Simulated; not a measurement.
Total energies of HfCp*Cl3 (C₁₀H₁₅Cl₃Hf) from the program at PBE0-D4/def2-SVP, gas phase (1 Eh = 27.2114 eV = 2625.5 kJ/mol). The reference geometry is relaxed at PBE-D4/def2-SVP.

```xyz
29

Hf    1.651    0.712    0.482
C    -1.655    1.648    1.462
C    -0.850    0.697    0.628
C    -0.507    0.871   -0.758
C    -0.806    2.083   -1.591
C     0.130   -0.334   -1.215
C     0.535   -0.634   -2.628
C     0.200   -1.246   -0.107
C     0.718   -2.654   -0.156
C    -0.402   -0.608    1.033
C    -0.596   -1.225    2.387
H    -2.739    1.428    1.349
H    -1.492    2.701    1.163
H    -1.408    1.570    2.537
H    -0.073    2.206   -2.412
H    -0.791    3.012   -0.986
H    -1.815    2.007   -2.053
H     1.372   -1.358   -2.675
H    -0.319   -1.077   -3.186
H     0.856    0.276   -3.169
H     1.508   -2.777   -0.923
H    -0.103   -3.360   -0.412
H     1.144   -2.970    0.815
H     0.222   -1.927    2.639
H    -1.551   -1.793    2.426
H    -0.639   -0.459    3.186
Cl    2.978    1.328   -1.395
Cl    2.955   -0.808    1.770
Cl    1.475    2.691    1.791
```

```tsv
state	geometry	energy (Eh)
charge 0 singlet	reference	-1817.42583
charge 1 doublet	reference	-1817.10969
charge -1 doublet	reference	-1817.42648
free Hf atom (triplet)	–	-47.83738
free C atom (triplet)	–	-37.76066
free H atom (doublet)	–	-0.50029
free Cl atom (doublet)	–	-459.83853
```

In the def2 sets Hf takes a core potential; there is no spin–orbit coupling.

Problem. Work out the vertical ionisation energy to the doublet.

Solution. E(charge 1 doublet) − E(charge 0 singlet) = -1817.10969 − (-1817.42583) = 0.31614 Eh = 8.60 eV. For comparison, −ε of the highest occupied level is 7.11 eV at this level, 1.49 eV less.

Problem. Work out the vertical electron affinity, to the doublet.

Solution. E(charge 0 singlet) − E(charge -1 doublet) = -1817.42583 − (-1817.42648) = 0.00065 Eh = 0.02 eV; so near zero that its sign isn't settled. The basis lacks diffuse functions, which makes affinities too small.

Problem. Give the fundamental gap IE − EA, the Mulliken electronegativity (IE + EA)/2 and the hardness (IE − EA)/2.

Solution. From the values in Eh: IE − EA = 0.31614 − 0.00065 = 0.31549 Eh = 8.58 eV; (IE + EA)/2 = 4.31 eV; (IE − EA)/2 = 4.29 eV. The HOMO–LUMO gap of the same run is 5.71 eV, 2.87 eV smaller than the fundamental gap.

Problem. What is the binding energy per atom against free atoms?

Solution. Atoms: 1 × (-47.83738) + 10 × (-37.76066) + 15 × (-0.50029) + 3 × (-459.83853) = -1812.46392 Eh. Binding: -1812.46392 − (-1817.42583) = 4.96191 Eh = 135.02 eV, or 4.66 eV for each of 29 atoms (no zero-point energy, no counterpoise term).

At PBE0-D4/def2-SVP the highest occupied level of the charge -1 doublet lies above zero (up to 1.51 eV). Energy differences put its binding near zero (0.02 eV; vertical, to the charge 0 singlet, at PBE0-D4/def2-SVP), which leaves it undecided.

Timing: 3 timed runs behind this (PBE0-D4/def2-SVP single point; inputs of 29 atoms) took 23 s to 2.1 min of wall time each, on 4 threads of Arm Neoverse V1. Launch command: `dft run in.yaml --threads 4 --pin off --events-out ev --progress --plain --max-ram 6963MiB`. The hosts were shared with other jobs. The program was a development build.
